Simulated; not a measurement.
One change: `C[O][Sn][S]C` becomes `C[S][Sn][Cl]`.

PBE0-D4/def2-TZVP geometries, multiplicity 1. Each molecule was computed in one conformer, which needn't be the lowest.

Elements past krypton have def2 core potentials.

| property | `C[O][Sn][S]C` |
| --- | --- |
| HOMO–LUMO gap (ωB97M-V/def2-TZVPP) / eV | 8.27 |
| LUMO energy (PBE0/def2-TZVPP) / eV | -2.21 |
| LUMO energy (ωB97M-V/def2-TZVPP) / eV | -0.52 |
| HOMO–LUMO gap (PBE/def2-TZVPP) / eV | 2.80 |
| size of the dipole moment (ωB97M-V/def2-TZVPP) / D | 0.54 |
| LUMO energy (PBE/def2-TZVPP) / eV | -2.84 |

(1) What does the change do to each property? (An estimate is asked.)

Answers

(1) Computed: 
| property | `C[S][Sn][Cl]` | shift |
| --- | --- | --- |
| HOMO–LUMO gap (ωB97M-V/def2-TZVPP) / eV | 8.35 | 0.08 |
| LUMO energy (PBE0/def2-TZVPP) / eV | -2.58 | -0.37 |
| LUMO energy (ωB97M-V/def2-TZVPP) / eV | -0.87 | -0.35 |
| HOMO–LUMO gap (PBE/def2-TZVPP) / eV | 2.95 | 0.15 |
| size of the dipole moment (ωB97M-V/def2-TZVPP) / D | 1.18 | 0.64 |
| LUMO energy (PBE/def2-TZVPP) / eV | -3.20 | -0.36 |

With PBE0 the HOMO falls by 0.48 eV and the LUMO falls by 0.37 eV, so the gap widens by about 0.11 eV. PBE moves the HOMO by -0.51 eV and ωB97M-V by -0.44 eV. Dipoles are sizes alone; their direction can turn.

Wall times of runs on species here (7 to 11 atoms): PBE0-D4/def2-TZVPP single point (2 runs), 7 to 7.5 s each on 2 threads; PBE0-D4/def2-TZVP relaxation (2 runs), 17 to 57 s each on 2 threads, plus one NVIDIA H100 GPU for one of the runs. The processor wasn't recorded. Some GPUs were shared, so the times are rough. The program was a development build.
